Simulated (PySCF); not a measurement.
A series of derivatives of C=CCC

Parent skeleton `[CH2:1]=[CH:2][CH2:3][CH3:4]`; one hydrogen on atom 4 is replaced by X. Hydrogens on one atom are averaged.

- σ from GIAO-PBE0/pcSseg-1
- GFN2-xTB geometry
- run in PySCF 2.14.0 with density-fitted response routines
- no solvent, rapidly exchanging positions averaged, relativity neglected, one computed conformer

Chemical shifts δ = σref − σ; 13C (σref 186.93), 1H (σref 31.72) vs TMS, all at this level.

Parent (X = H): C1 120.2, C2 150.2, C3 34.1, C4 17.4, H(C1) 5.29, H(C2) 6.15, H(C3) 2.13, H(C4) 1.06 ppm. Effects are Δδ = δ(X) − δ(H), positive for deshielding.

Question: Give Δδ (ppm) for X = CF3, allyl, OCF3, NHCHO.

Answer: 
| X | SMILES | C1 | C2 | C3 | C4 | H(C1) | H(C2) | H(C3) | H(C4) |
| --- | --- | --- | --- | --- | --- | --- | --- | --- | --- |
| CF3 | C=CCCC(F)(F)F | +3.5 | -5.1 | -0.6 | +22.4 | +0.19 | -0.10 | +0.30 | +1.01 |
| allyl | C=CCCCC=C | +0.3 | -1.6 | +7.9 | +19.4 | +0.02 | +0.05 | -0.03 | +0.30 |
| OCF3 | C=CCCOC(F)(F)F | +3.2 | -5.7 | +5.1 | +55.4 | +0.19 | +0.42 | +0.34 | +3.16 |
| NHCHO | C=CCCNC=O | +4.2 | -4.7 | +7.6 | +24.1 | +0.23 | +0.18 | +0.05 | +2.54 |

Question: Which position responds most, and to which substituents?

Answer: C4: from +19.4 ppm with allyl to +55.4 ppm with OCF3.

Time and hardware: 5 timed runs behind this (PBE0/pcSseg-1 NMR shielding; inputs of 12 to 19 atoms) took 5.2 to 43 s of wall time each (median 23 s), on one thread of Arm Neoverse V1 or Arm Neoverse V2 (where recorded). Some hosts were shared with other jobs.
